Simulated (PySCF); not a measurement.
## Heavy-atom effects in trans-W(N2)2(CO)4, C4N4O4W

Geometry:
```tsv
atom	x (Å)	y (Å)	z (Å)
W1	0.003	-0.004	0.001
N2	-0.015	-0.015	2.083
N3	-0.027	-0.020	3.194
N4	0.021	0.006	-2.079
N5	0.030	0.012	-3.190
C6	2.071	0.000	0.019
O7	3.214	0.002	0.030
C8	-2.064	-0.008	-0.017
O9	-3.207	-0.010	-0.027
C10	-0.001	2.063	0.012
O11	-0.005	3.207	0.017
C12	0.005	-2.071	-0.008
O13	0.006	-3.215	-0.012
```

Calculated values (PySCF 2.14 with density-fitted X2C routines): GIAO shieldings, PBE0/pcSseg-1 (x2c-TZVPall-2c with s functions decontracted on W), no solvent, Gaussian nuclear model, structure from PBE0-D3(BJ)/def2-SVP.

Equivalent atoms are averaged.

Isotropic shieldings, spin-free X2C:
| atoms | σ (ppm) |
| --- | --- |
| W1 | 3871 |
| O7/O9/O11/O13 | -81.1 |
| N2/N4 | -79.9 |
| N3/N5 | -126.7 |
| C6/C8/C10/C12 | -26.6 |

Q: Give the shieldings of the two-component calculation and the changes.

A: 
| atoms | place against the nearest atom past Zn | spin change | σ, full (ppm) |
| --- | --- | --- | --- |
| W1 | itself | +3493 | 7364 |
| O7/O9/O11/O13 | 2 bonds away | -1.0 | -82.1 |
| N2/N4 | bonded | +25.5 | -54.4 |
| N3/N5 | 2 bonds away | +0.2 | -126.5 |
| C6/C8/C10/C12 | bonded | +5.6 | -21.0 |

Spin change: spin–orbit X2C less spin-free X2C; at a heavy nucleus it also holds the spin-dependent field terms, which shield all compounds of the element alike (a few ppm at F already). At C6/C8/C10/C12 (bonded): shielded by 5.6 ppm, so its chemical shift falls against a spin-free estimate.

Q: How much does spin–orbit coupling lower the total energy, and what happens to the HOMO–LUMO gap?

A: With screened-nuclear spin–orbit coupling the energy falls by 323.3 eV, nearly all of it in the cores of the heavy atoms; the gap goes from 4.43 to 4.32 eV.

Cost: of two timed runs behind this (inputs of 13 atoms), the shorter took 3.9 min of wall time and the longer 15 min, on one thread of Intel Xeon Platinum 8488C. The hosts were shared with other jobs.
